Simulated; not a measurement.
Input (LC-wPBE/def2-TZVPD):

Input:
```yaml
crystal:
  periodic: [false, false, false]
  atoms:
    - {symbol: C, position_ang: [0.46427946, -0.48240700, 0.01662363]}
    - {symbol: C, position_ang: [-0.82872389, -0.29631369, 0.06169665]}
    - {symbol: F, position_ang: [-1.71110156, -1.27296619, 0.17958185]}
    - {symbol: F, position_ang: [-1.44309498, 0.87950949, -0.00273059]}
    - {symbol: Cl, position_ang: [1.79849620, 0.48314321, -0.12126959]}
basis:
  gaussian:
    orbitals: def2-TZVPD
hamiltonian:
  xc: {name: LC-wPBE}
magnetization: {spin_polarized: true, initial_magnetization: 1}
output: {forces: true}
```

End of the output:

```
mean field evaluation 1: about -20020.5008 eV, gradient 2.3e1 eV
mean field evaluation 2: about -20021.3932 eV, gradient 2.1e1 eV
mean field evaluation 4: about -20022.5605 eV, gradient 1.3e0 eV
mean field evaluation 8: about -20022.5938 eV, gradient 2.3e-1 eV
mean field evaluation 16: about -20022.5834 eV, gradient 6.1e-3 eV
mean field -20022.58344317 eV, -735.8163697421 hartree, gradient 5.2e-5 eV, S^2 0.768692; 0 other end points of the search recorded, 0 dependent functions left out
the calculation of the forces begins
reference -20022.58344318 eV, -735.8163697425 hartree; 24, 23 occupied and 176, 177 virtual orbitals, 1022 factors
Total energy: -20022.58344318 eV, -735.8163697425 hartree
Atom 0 at     0.464279    -0.482407     0.016624 Å, force    -0.034923     0.311954    -0.023013 eV/Å
Atom 1 at    -0.828724    -0.296314     0.061697 Å, force    -0.069756     0.046968    -0.000484 eV/Å
Atom 2 at    -1.711102    -1.272966     0.179582 Å, force     0.228240     0.252509    -0.030484 eV/Å
Atom 3 at    -1.443095     0.879509    -0.002731 Å, force     0.213962    -0.369542     0.019284 eV/Å
Atom 4 at     1.798496     0.483143    -0.121270 Å, force    -0.337524    -0.241889     0.034696 eV/Å
Dipole moment:     0.172355     0.044512    -0.011480 e Å
```

It need not be the lowest isomer of its formula.
